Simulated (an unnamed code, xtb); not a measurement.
**Ranking isomers of C5H5BO2**

8 gas-phase structures of C5H5BO2, from a drawn sample of its isomers (lower ones may exist). Each was relaxed with GFN2-xTB; where two conformers were screened, the lower at r2SCAN-D4/def2-SVP is listed:

A. `O=CC1=CBC=C1O`, a singlet
B. `O=CC1=C(O)BC=C1`, a singlet
C. `O=CC1=CB(O)C=C1`, a singlet
D. `O=CC1=CC(O)=CB1`, a singlet
E. `O=CC1=CBC(O)=C1`, a singlet
F. `O=CC1=C(O)C=CB1`, a singlet
G. `O=CC1=CC=CB1O`, a singlet
H. `O=CC1=CC=C(O)B1`, a singlet

Which do you expect lowest at r2SCAN-D4/def2-SVP, and how would the others follow?

Calculated order at r2SCAN-D4/def2-SVP: G (0.0), C (24.9), F (194.3), A (198.7), D (203.0), B (213.9), H (216.4), E (235.1) kJ/mol. Less than 1 kcal/mol parts B and H, so the order within that pair means little.

Energies above the lowest of each column, in kJ/mol; the last columns are at B3LYP/def2-SVP geometries and were run for some of them only (a dash: not run or not comparable):

| structure | GFN2-xTB | HF/STO-3G | r2SCAN-D4/def2-SVP | B3LYP/def2-SVP | CCSD(T)/def2-SVP |
| --- | --- | --- | --- | --- | --- |
| G | 0.0 | 0.0 | 0.0 | 0.0 | 0.0 |
| C | 21.7 | 8.6 | 24.9 | 24.3 | 18.7 |
| F | 117.8 | 182.5 | 194.3 | – | – |
| A | 129.3 | 181.9 | 198.7 | – | – |
| D | 127.9 | 191.3 | 203.0 | – | – |
| B | 127.1 | 206.1 | 213.9 | – | – |
| H | 133.9 | 209.5 | 216.4 | – | – |
| E | 143.3 | 204.7 | 235.1 | – | – |

Every level run on G puts it lowest or level with the lowest. Flexible structures stand in one conformer each, not always the lowest. Frequencies (GFN2-xTB) were run for C, G alone.

Over these structures GFN2-xTB departs from r2SCAN-D4/def2-SVP by 29.5 kJ/mol on average once a common shift is removed. The r2SCAN-D4/def2-SVP energy: about 1.6 s on a shared host (unnamed code).

Hardware for the timed runs behind this: 2 threads of Intel Xeon 6975P-C (Granite Rapids). The machines were shared, and the unnamed code was a development build.
